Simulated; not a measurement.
Several settings on one geometry of the cluster Si₃C (the lowest singlet isomer of a short search) (that of the charge 0 singlet, r2SCAN-D4/def2-TZVP). The program on 4 threads of Arm Neoverse V2 on a shared host; times are rough.

```xyz
4

Si    0.276   -0.415    1.756
Si   -1.127   -0.419   -0.112
Si    1.150    0.155   -0.334
C    -0.299    0.679   -1.311
```

Totals from different functionals, basis sets or treatments of relativity can't be compared as stabilities.

The 6-31G sets use Cartesian d functions.

At r2SCAN-D4/def2-TZVP a triplet lies 0.38 eV below the restricted singlet of charge 0, at its own geometry.

The spins typed aren't always the lowest for that charge.

(1) Give the basis size and estimate the energy, ⟨S²⟩ and time of these runs.

```tsv
run	method	charge	state	further keys
1	UKS PBEsol-D4/6-31G*	-1	doublet	pseudopotentials: {relativity: none}
2	UKS RPBE/pcseg-2	1	doublet	scf: {lower_state_search: light}; forces asked
3	RKS r2SCAN50/cc-pVTZ	0	singlet	scf: {omitted_lower_state_checks: [starts]}; forces asked
```

Answers

(1) 
| run | functions | energy (Eh) | ⟨S²⟩ | wall time |
| --- | --- | --- | --- | --- |
| 1 | 72 | -904.1932 | 0.76 | 4.3 s |
| 2 | 132 | -906.1069 | 0.77 | 3.6 s |
| 3 | 132 | -906.2905 | – | 3.2 s |

The highest occupied level of an anion often lies above zero with these methods, and sets without diffuse functions describe the outer electron poorly. The restricted singlet is unstable towards broken spin symmetry at other levels; at RKS r2SCAN50/cc-pVTZ this wasn't settled.
